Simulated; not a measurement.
Trend from F2+ to At2+: ionisation energy by Delta-SCF between NIST ground configurations, and size. Method: scalar-relativistic Kohn-Sham, LDA (Slater exchange, Perdew-Wang correlation), spin-polarised, spherical densities, finite nucleus; open shells are filled with parallel spins first (spin-orbit coupling, left out, can overturn this in heavy ions); Fermi nuclear charge, rms radius of each element as measured or else 0.836 A^(1/3) + 0.57 fm; computed with a radial shooting solver on a logarithmic mesh with Libxc functionals.

species      configuration  configuration of the ion  IE (eV)  NIST (eV)       kind  -e(HOMO) (eV)  outermost  <r> outermost (bohr)
F2+           [He] 2s2 2p3              [He] 2s2 2p2   63.140     62.708  semi-emp.    51.596 (2p)         2s                 0.943
Cl2+          [Ne] 3s2 3p3              [Ne] 3s2 3p2   39.580       39.8  semi-emp.    33.022 (3p)         3p                  1.59
Br2+     [Ar] 3d10 4s2 4p3         [Ar] 3d10 4s2 4p2   35.183      34.87       exp.    29.463 (4p)         4p                  1.84
I2+      [Kr] 4d10 5s2 5p3         [Kr] 4d10 5s2 5p2   30.377      29.57       exp.    25.554 (5p)         5p                  2.19
At2+              [Hg] 6p3                  [Hg] 6p2   28.654      26.58  semi-emp.    24.122 (6p)         6p                  2.34

Reference values: NIST Atomic Spectra Database (exp. = measured, semi-emp. = semi-empirical, theory = theoretical value adopted there). Open shells are spherical and high-spin; term and fine-structure splittings are not resolved. Spin-orbit splitting is averaged out at the scalar-relativistic level.

Time and hardware: 10 timed runs behind this needed 0.06 to 0.82 s of wall time each (median 0.17 s), on one thread (processor not recorded).
